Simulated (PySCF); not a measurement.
## C2H5F3N2: core ionisation energies

2,2,2-trifluoroethylhydrazine, C₂H₅F₃N₂.
Z-matrix (Å and degrees, GFN2-xTB geometry), rows numbered from 1:
```
N 
N   1  1.4082
C   2  1.4550  1  114.96
C   3  1.5185  2  109.87  1  -175.78
F   4  1.3337  3  113.17  2   -61.40
F   4  1.3432  3  111.21  2   178.33
F   4  1.3420  3  111.87  2    59.45
H   1  1.0159  2  108.72  3   -75.37
H   1  1.0240  2  112.73  3    45.16
H   2  1.0178  1  107.89  3  -124.06
H   3  1.1067  2  114.02  1   -55.52
H   3  1.0960  2  108.96  1    66.31
```

The calculation used delta-SCF UKS SCAN, pcX-2 on the ionised atom, pcseg-1 elsewhere, spin-free X2C (PySCF). Each binding energy is the total energy of the core-ionised species, with the hole localised on one atom, minus that of the ground state; both are solved self-consistently, so orbital relaxation is included.

**Question.** Give the core binding energies atom by atom.

**Answer.** 
```csv
atom(s),bonded to,level,binding energy (eV),above the level's lowest (eV),count
N1,N and 2 H,N 1s,406.25,0.00,1
N2,"N, C and H",N 1s,406.29,+0.04,1
C3,"N, C and 2 H",C 1s,292.57,0.00,1
C4,3 F and C,C 1s,298.38,+5.81,1
F5/F6/F7,C,F 1s,693.99,0.00,3
```

The listed C 1s values span 5.81 eV, from C3 (bonded to N, C and 2 H) to C4 (bonded to 3 F and C).

The 2 N 1s values lie within 0.04 eV of each other; Gaussian lines of 0.5 eV full width would blend them into one maximum.

**Question.** What is the longest wavelength that can ionise C 1s of C3 vertically?

**Answer.** λ = hc/E = 12398.42 eV Å / 292.57 eV = 42.378 Å.

One atom of each set of topologically equivalent atoms was ionised and stands for the set; in this conformer not all members are related by symmetry, and their own values weren't computed. Geometry: GFN2-xTB, one conformer, isolated molecule.

Rough CPU time on one thread of a shared machine: about 1.9 min.

Cost: the PySCF run behind this (12 atoms in its input) needed 1.9 min on one thread (processor not recorded).
